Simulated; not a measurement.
All-electron atom: Eu2+ in [Xe] 4f7.

All-electron calculation, non-relativistic Kohn-Sham, LDA (Slater exchange, Perdew-Wang correlation), spin-unpolarised, spherical densities, point nucleus; relativity is left out, which matters for an element this heavy. Program: a radial shooting solver on a logarithmic mesh with Libxc functionals.

Energy parts (eV):
total: -283517.49
kinetic: 283395.32
electron-nucleus: -672171.67
Hartree: 111410.73
exchange-correlation: -6151.87

Orbitals (lengths in bohr, moments of r in powers of bohr; r(max) is where P^2 peaks):
orbital  occ.  eigenvalue (eV)   r(max)   <1/r>      <r>
1s          2        -45519.09  0.01598   62.42  0.02410
2s          2        -7229.625  0.08759   14.49   0.1027
2p          6        -6875.263  0.06817   14.52  0.08708
3s          2        -1593.235   0.2445   5.449   0.2658
3p          6        -1435.788   0.2316   5.391   0.2554
3d         10        -1141.464   0.1849   5.290   0.2270
4s          2        -319.7536   0.5589   2.320   0.6010
4p          6        -258.7406   0.5648   2.227   0.6159
4d         10        -150.0904   0.5737   2.019   0.6549
5s          2         -52.4544    1.312  0.8919    1.470
5p          6         -36.2912    1.439  0.7837    1.657
4f          7         -19.4723   0.5793   1.472   0.9024

The highest occupied level is 4f at -19.472 eV. For comparison, the ionisation energy in NIST's Atomic Spectra Database is 24.84 eV (semi-empirical). In exact Kohn-Sham theory the highest level is minus the ionisation energy, but local and semilocal functionals leave it too shallow, through self-interaction and a potential that decays too fast; potentials with the right tail come closer. The density falls to 0.001 e/bohr^3 at r = 3.50 bohr. Virial ratio -V/T = 2.00043.

Beside tabulated values, note that spin-unpolarised runs miss the spin-polarisation part of the exchange energy of open shells.

The calculation behind this needed 0.17 s (wall time) on one thread (processor not recorded).
